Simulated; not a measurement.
Results of a calculation; reference values are marked as such.
Rn LXII, 25 electrons, occupied as [Ar] 3d7.

Code: a radial shooting solver on a logarithmic mesh with Libxc functionals. Model: scalar-relativistic Kohn-Sham, PBE, spin-polarised, spherical densities, finite nucleus; open shells are filled with parallel spins first (spin-orbit coupling, left out, can overturn this in heavy ions); Fermi nuclear charge, rms radius 5.6915 fm.

Energy parts (hartree):
part                       energy
total                 -20050.3262
kinetic                23409.4567
electron-nucleus      -46005.5495
Hartree                 2811.2811
exchange-correlation    -265.5145

Orbitals (lengths in bohr, moments of r in powers of bohr; <r^-3> diverges for s and p1/2):
| orbital | occ. | eigenvalue (hartree) | <r^-3> |
|---|---|---|---|
| 1s up | 1 | -3772.747 | - |
| 1s down | 1 | -3772.739 | - |
| 2s up | 1 | -807.4190 | - |
| 2s down | 1 | -806.8432 | - |
| 2p up | 3 | -707.7674 | 36140 |
| 2p down | 3 | -707.2888 | 36190 |
| 3s up | 1 | -297.6591 | - |
| 3s down | 1 | -296.9756 | - |
| 3p up | 3 | -269.0359 | 9316 |
| 3p down | 3 | -268.3617 | 9280 |
| 3d up | 5 | -244.1370 | 1111 |
| 3d down | 2 | -243.2895 | 1109 |
| 4s up | 0 | -151.4183 | - |
| 4s down | 0 | -151.1749 | - |
| 4p up | 0 | -140.2763 | 3469 |
| 4p down | 0 | -140.0399 | 3457 |

The highest occupied level is 3d down at -6620.2 eV. The spin density at the nucleus is -122.4 e/bohr^3 (1s -17.0, 2s -312.4, 3s 207.0).

Cost: the calculation behind this took 0.13 s (wall time) on one thread (processor not recorded).
